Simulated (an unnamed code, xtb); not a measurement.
One start, two levels: F3OSi (intended: SMILES [O][Si](F)(F)F), bond O1-Si2 stretched by 0.9 A.

```xyz
5

O      0.2348     1.8816    -1.3875
Si    -0.0242    -0.0976     0.0627
F     -1.5033    -0.4205     0.5194
F      0.8042     0.0788     1.4103
F      0.4884    -1.4423    -0.6047
```
Charge 0, spin multiplicity 2.

With GFN2-xTB as run in xtb 6.7.1 the first stationary point (minimum) lies 84.3 kcal/mol below the start; the intended bonds are there; point group C3v.

Task: What does PBE0/def2-TZVP, unrestricted in the unnamed code give from the same start?

Result: The same connectivity: the first stationary point (minimum) lies 78.0 kcal/mol below the start; the intended bonds are there; point group Cs.
Bond lengths (Å): O1–Si2 1.650, Si2–F3 1.565, Si2–F4 1.565, Si2–F5 1.565; angles (°): O1–Si2–F3 111.6, O1–Si2–F4 105.6, O1–Si2–F5 111.6, F3–Si2–F4 110.4, F3–Si2–F5 107.4, F4–Si2–F5 110.4. GFN2-xTB: This xTB method has no spin polarisation; the multiplicity only sets the occupations.
PBE0: <S²> = 0.75. Bonds are judged by distance (1.2 times the sum of covalent radii, 1.32 for bridging hydrogen, 1.5 where pieces are held stiffly; atoms across a flat four-ring of two O, N, S or halogen bridges, and doubly bridged s-block atoms, are not joined).
